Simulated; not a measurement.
Consider the formal exchange of groups at the Si–Si bond: `CO[SiH](O)[SiH3]` + `CO[SiH](C)Cl` → `CO[Si@H](O)C[Si@@H](Cl)OC` + SiH₄.

Isolated molecules relaxed with PBE0-D4/def2-TZVP; ΔE leaves out vibrations. CCSD(T)/CBS is the MP2 limit (def2-TZVPP, def2-QZVPP) plus CCSD(T) − MP2 in def2-TZVPP, frozen cores. This one scheme is used for every species. Functionals use def2-TZVPP. B3LYP here is the variant with VWN-RPA as its local correlation; programs differ in this. One conformer a species, not always the lowest.

```tsv
level	ΔE (kcal/mol)
CAM-B3LYP-D4	-7.4
B3LYP	-4.5
LC-ωPBE	-5.5
MP2/CBS(def2)	-8.6
```

**Question.** What does CCSD(T)/CBS give? (Best estimate.)

**Answer.** Computed: -7.2 kcal/mol. The listed levels differ from it by -0.2, 2.7, 1.7, -1.4 kcal/mol.

Largest T1 diagnostic among the species: 0.012.

At CCSD(T), def2-SVP lies −1.4 kcal/mol from the extrapolated value and def2-TZVPP −0.5 kcal/mol. From PBE to PBE0 (25 % exact exchange), in def2-TZVPP and without D4, ΔE moves by −1.5 kcal/mol. The D4 term adds −2.0 kcal/mol with B3LYP and −1.2 kcal/mol with PBE0; it sums over pairs of atoms, weighted by their polarisabilities, and B3LYP, whose exchange is more repulsive, gets the larger term.

CCSD(T)/CBS has its own doubt, a few kJ/mol and more with outer-core shells, so smaller differences from it don't rank the levels.

Wall times of runs on species here (5 to 20 atoms): PBE0-D4/def2-TZVPP single point (4 runs), 0.45 to 4.8 s each on 2 to 4 threads, plus one NVIDIA H100 GPU for one of the runs; PBE0-D4/def2-TZVP vibrational analysis (3 runs), 9 s to 4.1 min each on 2 to 4 threads. The processor wasn't recorded. Some GPUs were shared, so the times are rough. The program was a development build.
